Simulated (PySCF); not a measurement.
Order these species by their calculated properties.

All species are isolated and taken at one optimised geometry, non-relativistic unless stated. Electronic properties by PySCF.

The conformers computed, where there is a choice (atom-mapped SMILES and torsion angles):
- `[O:1]=[CH:2]/[C:3]([SiH3:4])=[CH:5]\[CH2:6][C:7]([F:8])([F:9])[F:10]`: O1–C2–C3–Si4 150°, C3–C5–C6–C7 -122°, C5–C6–C7–F8 -61°
- `[CH3:1][O:2][c:3]1[c:4]([SiH3:5])[cH:6][cH:7][p:8]1[CH3:9]`: C1–O2–C3–C4 174°
- `[CH3:1][C:2]#[C:3][CH2:4][C@@H:5]([OH:6])[CH2:7][CH3:8]`: C3–C4–C5–O6 -63°, C4–C5–C7–C8 175°, H–O6–C5–C4 58°
- `[F:1][c:2]1[cH:3][cH:4][c:5]([PH:6][SiH3:7])[cH:8][cH:9]1`: C4–C5–P6–Si7 97°
- `[CH3:1][SiH2:2][Si@@H:3]([O:4][CH:5]=[O:6])[C:7]([F:8])([F:9])[F:10]`: C1–Si2–Si3–O4 99°, Si2–Si3–O4–C5 -49°, Si3–O4–C5–O6 2°, Si2–Si3–C7–F8 -172°
- `[O:1]=[CH:2][CH2:3]/[C:4]([SiH3:5])=[CH:6]/[C:7]([F:8])([F:9])[F:10]`: O1–C2–C3–C4 -18°, C2–C3–C4–Si5 46°, C4–C6–C7–F8 -45°
- `[CH3:1][CH:2]([CH3:3])[O:4][C@H:5]1[C@@H:6]2[CH2:7][C@H:8]12`: C1–C2–O4–C5 155°, C2–O4–C5–C6 -162°
- `[CH3:1][S:2]/[C:3](=[CH:4]\[F:5])[C@@H:6]([CH3:7])[C:8]([CH3:9])=[S:10]`: C1–S2–C3–C4 -2°, S2–C3–C6–C7 120°, C3–C6–C8–C9 78°
- `[CH3:1][O:2][Si@@H:3]1[CH2:4][C:5]([CH:6]([F:7])[F:8])=[C:9]1[F:10]`: C1–O2–Si3–C4 175°, C4–C5–C6–F7 -56°

The conformers of `C=CC[C@]1(F)CCSCS1`, `C[C@@H]1C[C@]12CCOC2` and `COC1=CCCCC1` aren't listed.

Problem. Rank by smallest rotational constant, highest first (GFN2-xTB).
A. `COc1c([SiH3])ccp1C`
B. `c1(F)ccc(P[SiH3])cc1`
C. `O=C/C([SiH3])=C\CC(F)(F)F`
D. `CC#CC[C@@H](O)CC`
E. `N#C[CH-]C#N`

Solution. E (2.647 GHz), D (0.939 GHz), A (0.682 GHz), B (0.555 GHz), C (0.499 GHz).

Problem. Give the two extremes of that set in cm⁻¹.

Solution. `O=C/C([SiH3])=C\CC(F)(F)F`: 0.0166 cm⁻¹; `N#C[CH-]C#N`: 0.0883 cm⁻¹.

Problem. Rank by HOMO–LUMO gap, highest first (PBE0/pcSseg-1 at GFN2-xTB geometries).
A. `CC(C)O[C@H]1[C@@H]2C[C@@H]21`
B. `O=CC/C([SiH3])=C/C(F)(F)F`
C. `C=CC[C@]1(F)CCSCS1`
D. `C(#CC)C[C@@H](O)CC`
E. `C[SiH2][Si@@H](OC=O)C(F)(F)F`

Solution. A (8.62 eV), D (8.36 eV), E (7.82 eV), B (6.61 eV), C (6.35 eV).

Problem. Rank by HOMO energy, highest first (PBE0/pcSseg-1 at GFN2-xTB geometries).
A. `COC1=CCCCC1`
B. `CO[Si@@H]1CC(C(F)F)=C1F`
C. `C=CC[C@]1(F)CCSCS1`
D. `C[C@@H](C(=S)C)/C(SC)=C/F`
E. `COc1c([SiH3])ccp1C`
F. `CC#CC[C@@H](O)CC`
G. `C[C@@H]1C[C@]12CCOC2`
H. `CC(C)O[C@H]1[C@@H]2C[C@@H]21`

Solution. E (-5.98 eV), A (-6.17 eV), D (-6.31 eV), C (-6.41 eV), H (-7.04 eV), G (-7.15 eV), F (-7.25 eV), B (-7.70 eV).

Problem. By how much do the two ends of that ranking differ?

Solution. By 1.72 eV, between `COc1c([SiH3])ccp1C` and `CO[Si@@H]1CC(C(F)F)=C1F`.

Problem. Rank by dipole moment, highest first (PBE0/pcSseg-1 at GFN2-xTB geometries).
A. `COc1c([SiH3])ccp1C`
B. `O=CC/C([SiH3])=C/C(F)(F)F`
C. `CC(C)O[C@H]1[C@@H]2C[C@@H]21`
D. `CS/C(=C\F)[C@@H](C)C(C)=S`

Solution. B (4.44 D), A (2.52 D), D (2.31 D), C (0.98 D).

Problem. By how much do the two ends of that ranking differ?

Solution. By 3.46 D, between `O=CC/C([SiH3])=C/C(F)(F)F` and `CC(C)O[C@H]1[C@@H]2C[C@@H]21`.

Run times: 13 timed runs behind this (PBE0/pcSseg-1 NMR shielding; inputs of 6 to 21 atoms) needed 3.9 s to 2.6 min of wall time each (median 52 s), on one thread of various Arm Neoverse and Intel Xeon processors (where recorded). Some hosts were shared with other jobs.
